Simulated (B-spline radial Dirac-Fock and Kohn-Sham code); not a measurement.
Scattering functions of Np⁺

System: neptunium as Np⁺, configuration [Rn] 5f3 6d1 7s1 7p1 (an excited configuration).

These are calculated numbers from a B-spline atomic structure program; the model is configuration-average Dirac-Fock orbitals. f₀ is the Fourier transform of the spherical electron density, S the Waller-Hartree incoherent function, and s = sin θ/λ.

```tsv
s (Å⁻¹)	f₀	S
0	92.000	0.000
0.05	90.361	1.965
0.1	86.604	5.375
0.15	82.258	8.639
0.2	77.837	11.720
0.25	73.491	14.617
0.3	69.358	17.364
0.35	65.538	19.962
0.4	62.059	22.368
0.45	58.896	24.567
0.5	56.002	26.597
0.6	50.846	30.365
0.7	46.353	33.899
0.8	42.418	37.203
0.9	38.975	40.263
1	35.954	43.069
1.1	33.273	45.603
1.2	30.860	47.863
1.4	26.650	51.695
1.6	23.124	54.930
1.8	20.254	57.831
2	18.012	60.506
2.5	14.508	66.382
3	12.444	71.045
3.5	10.672	74.516
4	9.009	77.104
5	6.512	80.779
6	5.215	83.332
```

f₀ starts at the number of electrons, 92, and has fallen to half at s ≈ 0.71 Å⁻¹. The sum of ⟨r²⟩ over the electrons is 96.48 bohr².
